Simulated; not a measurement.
`[Cl][GeH]([Cl])[Cl]`. Total charge 0; spin multiplicity 1.

| atom | x (Å) | y (Å) | z (Å) |
| --- | --- | --- | --- |
| Cl1 | 1.5071 | 1.3472 | 0.4949 |
| Ge2 | 0.0202 | -0.0362 | -0.1346 |
| Cl3 | 0.1217 | -1.7509 | 1.1185 |
| Cl4 | -1.8885 | 0.8673 | 0.1130 |
| H5 | 0.2395 | -0.4275 | -1.5918 |

Q: What are the harmonic wavenumbers in cm⁻¹ at PBE0-D4/def2-TZVP (finite differences of forces, unscaled)? (Estimate.)

A: Computed: 142, 142, 180, 421, 452, 452, 704, 704, 2212.

Q: Is this a minimum?

A: Yes, all 9 modes are real.

Q: Give the ideal-gas thermochemistry at 298.15 K and 1 bar (rigid rotor, harmonic oscillator; point group C3v, symmetry number 3).

A: Zero-point energy 32.4 kJ/mol; H(298) − E = 50.0 kJ/mol; entropy 329.5 J/(mol·K), of which translation 173.6, rotation 110.0, vibration 45.8; G(298) − E = -48.2 kJ/mol.

Q: And at 400, 500, 600, 800 and 1000 K?

A: 
| T (K) | H − E (kJ/mol) | S (J/mol/K) | G − E (kJ/mol) |
| --- | --- | --- | --- |
| 400 | 58.7 | 354.4 | -83.1 |
| 500 | 67.7 | 374.5 | -119.6 |
| 600 | 77.0 | 391.6 | -157.9 |
| 800 | 96.5 | 419.5 | -239.1 |
| 1000 | 116.5 | 441.8 | -325.3 |

Wall-clock times of runs on this molecule (5 atoms): PBE0-D4/def2-TZVP relaxation, 28 s; PBE0-D4/def2-TZVP vibrational analysis, 2.7 min. They ran on 2 threads (processor not recorded). The program was a development build.
